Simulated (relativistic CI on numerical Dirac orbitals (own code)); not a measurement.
# Mc45+: q coefficients and field-shift factors

Computed by Dirac-Coulomb-Breit CI, orbitals from a KLI potential per configuration, derivatives by finite differences, unscaled Slater integrals, QED left out (own radial code, finite nucleus).

Configuration list (outside the closed core [Kr] 4d10 4f14 5s2): 5p6 5d2, 5p6 5d 5f, 5p5 5d3, 5p6 5f2, 5p4 5d4, 5p6 5d 6s, 5p6 5f 6s, 5p6 5d 6p. Levels of other configurations are missing.

With x = (α/α₀)² − 1 an excitation energy changes as ω = ω₀ + qx; K = 2q/ω₀ is the relative enhancement. Terms are leading LS components, so labels can repeat. The field-shift factor is F = δν/δ⟨r²⟩ for the transition from the lowest level.

Lowest level 5p6 5d2 3F_2.

```
        Level  ω₀ (cm⁻¹)  q (cm⁻¹)      K  F (GHz/fm²)
 5p6 5d2 3P_0      60945      6568  0.216        0.755
 5p6 5d2 3F_3     382914    401400    2.1          184
 5p6 5d2 3P_2     409750    401700   1.96          186
 5p6 5d2 3P_1     419957    403300   1.92          186
 5p6 5d2 1G_4     424973    402200   1.89          189
 5p6 5d2 3F_4     788701    802500   2.03          370
 5p6 5d2 1D_2     808348    803800   1.99          378
 5p6 5d2 1S_0     865784    803200   1.86          380
5p5 5d3 3D°_2    1441663    104700  0.145          387
5p5 5d3 5D°_1    1461397    114200  0.156          393
5p5 5d3 3P°_0    1465888    103300  0.141          390
5p5 5d3 3F°_3    1479585    103300   0.14          390
5p5 5d3 5F°_3    1788480    499900  0.559          578
```

At this charge energies of transitions that change n are usually good to better than 1 %, and those within a shell (Δn = 0) to a few per cent.
